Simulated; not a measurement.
A nudged elastic band was laid between two geometries of Cl2HInO + H4Si (10 atoms, charge 0, multiplicity 1).

The calculation used RKS B3LYP-D4/def2-SVP.

* movable images: 9
* climbing image: yes
* spring: 5.0 eV/Å²
* optimiser: quadratic models (default)
* start path: through a guess of the saddle point
* force threshold: 0.05 eV/Å
* iteration limit: 60
* end points: relaxed

First end point:

```xyz
10
Properties=species:S:1:pos:R:3
In -0.028 -0.263 0.398
O -0.218 -1.317 2.081
H -1.152 -1.450 2.303
Cl 2.122 0.089 -0.485
Cl -1.890 0.303 -0.931
Si 0.679 3.125 1.057
H 2.073 3.143 1.566
H 0.619 3.234 -0.421
H -0.153 4.173 1.707
H 0.066 1.804 1.461
```

Last end point:

```xyz
10
Properties=species:S:1:pos:R:3
In 0.305 0.731 0.044
O -0.127 -0.453 2.055
H -1.018 -0.775 1.811
Cl 1.928 -0.727 -0.896
Cl -1.925 -0.069 -0.445
Si 0.730 3.179 0.713
H 1.790 3.231 1.762
H 1.175 3.957 -0.478
H -0.522 3.775 1.261
H -0.219 -0.007 2.910
```

(1) Which bonds break or form, and what moves?

(2) What energy profile does the band end with?

(3) What is the geometry of the highest image?

(4) What are the harmonic wavenumbers there?

The band took 14 iterations and about 8 core-minutes.

Results:

(1) Bonds broken: Si6–H10. Bonds formed: In1–Si6, O2–H10. Cl2HInO + H4Si becomes Cl2H5InOSi.

(2) The forces met the threshold. The highest image is number 5 of 0 to 10, 107.2 kJ/mol above the first end and 199.1 kJ/mol above the last; the last end lies 91.9 kJ/mol below the first. A vibrational analysis at the climbing image gives one clearly imaginary mode, 1348i cm⁻¹: a first-order saddle point. The orbitals stay closed-shell, which can raise the energy where a bond breaks towards radicals; this wasn't checked here.

| image | path coordinate (Å) | energy (kJ/mol) | Si6–H10 (Å) | In1–Si6 (Å) | O2–H10 (Å) |
| --- | --- | --- | --- | --- | --- |
| 0 | 0.00 | 0.0 | 1.51 | 3.52 | 3.19 |
| 1 | 0.57 | 0.5 | 1.51 | 3.52 | 3.09 |
| 2 | 1.15 | 3.2 | 1.51 | 3.53 | 2.87 |
| 3 | 1.72 | 10.3 | 1.50 | 3.51 | 2.52 |
| 4 | 2.30 | 39.2 | 1.52 | 3.24 | 1.99 |
| 5 | 2.87 | 107.2 | 1.79 | 2.93 | 1.37 |
| 6 | 3.48 | 1.0 | 2.31 | 2.69 | 1.00 |
| 7 | 4.09 | -58.5 | 2.76 | 2.59 | 0.97 |
| 8 | 4.70 | -82.7 | 3.24 | 2.57 | 0.97 |
| 9 | 5.30 | -90.6 | 3.65 | 2.57 | 0.97 |
| 10 | 5.91 | -91.9 | 3.99 | 2.57 | 0.97 |

(3) 
```xyz
10
Properties=species:S:1:pos:R:3:forces:R:3
In 0.152 0.187 -0.059 0.00 0.00 0.00
O -0.007 -0.231 2.017 -0.01 0.00 0.01
H -0.864 -0.535 2.365 0.00 -0.01 0.00
Cl 2.144 -0.499 -1.087 0.00 0.00 0.00
Cl -1.914 0.217 -1.183 0.00 0.00 0.00
Si 0.541 2.766 1.273 0.00 0.00 0.00
H 1.828 3.127 1.931 0.00 0.00 0.00
H 0.671 3.112 -0.184 0.00 0.00 0.01
H -0.593 3.576 1.804 0.00 0.00 0.00
H 0.159 1.122 1.859 0.01 0.01 -0.01
```

(4) 1348i, 43, 82, 93, 98, 112, 150, 281, 312, 344, 387, 394, 428, 519, 706, 864, 923, 935, 1061, 1328, 2158, 2220, 2239, 3753 cm⁻¹.

Run time: 2.2 min on 4 threads of AMD EPYC 9R45 96-Core Processor (Zen 5), with other jobs on the host, peak memory 0.36 GiB.
